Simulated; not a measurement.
Isolated molecules relaxed with PBE0-D4/def2-TZVP; ΔE leaves out vibrations. CCSD(T)/CBS is the MP2 limit (def2-TZVPP, def2-QZVPP) plus CCSD(T) − MP2 in def2-TZVPP, frozen cores. Functionals use def2-TZVPP. One conformer a species, not always the lowest.

`OBCOB(F)F` + `CO[SiH3]` → `CO[SiH2]BO` + `COB(F)F`  (formal exchange of groups at a B–C bond)

```csv
level,ΔE (kcal/mol)
PBE-D4,5.1
PBE,5.2
```

(1) What does CCSD(T)/CBS give? (Estimate.)

Largest T1 diagnostic among the species: 0.013.

Results:

(1) The calculation gave: +7.3 kcal/mol. The listed levels differ from it by -2.2, -2.1 kcal/mol.

In def2-TZVPP, CCSD(T) changes the Hartree–Fock value by −2.4 kcal/mol (the triples alone add −0.4 kcal/mol) and MP2 changes it by −1.5 kcal/mol. From PBE to PBE0 (25 % exact exchange), in def2-TZVPP and without D4, ΔE moves by +1.0 kcal/mol.

CCSD(T)/CBS has its own doubt, a few kJ/mol and more with outer-core shells, so smaller differences from it don't rank the levels.

Wall times of runs on species here (8 to 12 atoms): PBE-D4/def2-TZVPP single point (4 runs), 2.4 to 3.1 s each; CCSD(T)/def2-TZVPP single point (4 runs), 40 s to 8.6 min each. They ran on 2 to 4 threads of Arm Neoverse V1 (where recorded). Some hosts were shared, so the times are rough. The program was a development build.
